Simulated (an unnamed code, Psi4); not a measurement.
Psi4 was given this input:
```
memory 2 GB

molecule mol {
0 1
  C     3.070273   -0.015670   -0.324787
  C     1.825651   -0.466486   -0.300866
  F     1.530169   -1.724483   -0.674181
  C     0.656477    0.356213    0.130292
  O     0.766916    1.501223    0.495412
  O    -0.473705   -0.327784    0.065540
  C    -1.685331    0.342965    0.453589
  C    -2.653718   -0.732057    0.922625
  C    -2.227733    1.137097   -0.729505
  H     3.891679   -0.633265   -0.640765
  H     3.265063    0.995468   -0.019208
  H    -1.438394    1.030143    1.273522
  H    -2.223294   -1.294620    1.746847
  H    -2.865290   -1.418789    0.107338
  H    -3.580665   -0.272842    1.253179
  H    -3.155311    1.627147   -0.448354
  H    -2.415777    0.471948   -1.569218
  H    -1.508934    1.895274   -1.031422
}

set basis sto-3g
set reference rks
set scf_type pk
set puream true
set d_convergence 1e-8
set dft_radial_points 99
set dft_spherical_points 590

energy('b3lyp')
print_variables()
```

**Question.** Write the same job for the unnamed code.

**Answer.** Several could match; the one computed here: 
Unnamed-code input:
```yaml
crystal:
  periodic: [false, false, false]
  atoms:
    - {symbol: C, position_ang: [3.07027258, -0.01567043, -0.32478719]}
    - {symbol: C, position_ang: [1.82565138, -0.46648624, -0.30086642]}
    - {symbol: F, position_ang: [1.53016865, -1.72448273, -0.67418117]}
    - {symbol: C, position_ang: [0.65647685, 0.35621255, 0.13029238]}
    - {symbol: O, position_ang: [0.76691577, 1.50122318, 0.49541217]}
    - {symbol: O, position_ang: [-0.47370511, -0.32778387, 0.06554016]}
    - {symbol: C, position_ang: [-1.68533093, 0.34296518, 0.45358926]}
    - {symbol: C, position_ang: [-2.65371751, -0.73205704, 0.92262536]}
    - {symbol: C, position_ang: [-2.22773251, 1.13709689, -0.72950468]}
    - {symbol: H, position_ang: [3.89167932, -0.63326489, -0.64076467]}
    - {symbol: H, position_ang: [3.26506328, 0.99546824, -0.01920767]}
    - {symbol: H, position_ang: [-1.43839373, 1.03014318, 1.27352199]}
    - {symbol: H, position_ang: [-2.22329438, -1.29461969, 1.74684658]}
    - {symbol: H, position_ang: [-2.86528980, -1.41878919, 0.10733779]}
    - {symbol: H, position_ang: [-3.58066546, -0.27284158, 1.25317888]}
    - {symbol: H, position_ang: [-3.15531085, 1.62714710, -0.44835409]}
    - {symbol: H, position_ang: [-2.41577657, 0.47194785, -1.56921756]}
    - {symbol: H, position_ang: [-1.50893430, 1.89527365, -1.03142154]}
basis:
  gaussian:
    orbitals: STO-3G
hamiltonian:
  xc: b3lyp
accuracy: high
```

Both were run: Psi4 gave -477.921916 Eh and the unnamed code -477.921916 Eh, 0.001 mEh apart.
